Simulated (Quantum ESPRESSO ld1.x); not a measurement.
One sound ld1.x (Quantum ESPRESSO 7.5) input for the cadmium ion Cd3+ gives E = -5592.883 hartree in 26 iterations:

```
 &input
    zed=48.0,
    iswitch=1,
    rel=1,
    dft='BLYP',
    config='[Kr] 4d9',
    prefix='ld1',
    max_out_wfc=37,
    file_charge='ld1.rho',
 /
```

Changed or added lines, one case at a time, and what came of them:

- config='[Kr] 4d9 8s1': refused. The program stops in el_config with "wrong main quantum number": the config string takes n from 1 to 7 alone.
- dft='B3LYP': silently wrong. The run ends normally but computes no exact exchange: ld1.x 7.5 accepts the name and uses a semilocal functional in its place (index line 7 12 9 7 0 0 0). The numbers are not those of the hybrid.
- zval=1: refused. The program stops in ld1_readin with "reading input namelist": the namelist holds a keyword that &input does not know.
- noscf=.true.: ran as typed. With noscf the program prints the levels of a bare nucleus, with no screening and no total energy; they are not those of the atom.
- xmin=-3.0: silently wrong. The mesh starts too far from the nucleus; the run ends without a warning, but the energy is off by -25.96 hartree against the default mesh.
- config='[Kr] 4d9 5d-1': harmless. A negative occupation marks a state as unused; the result equals that of the sound run.
- zed=110.0: refused. The program stops in ld1_readin with "wrong nuclear charge zed: 110.00": zed must lie above 0 and at most 103.
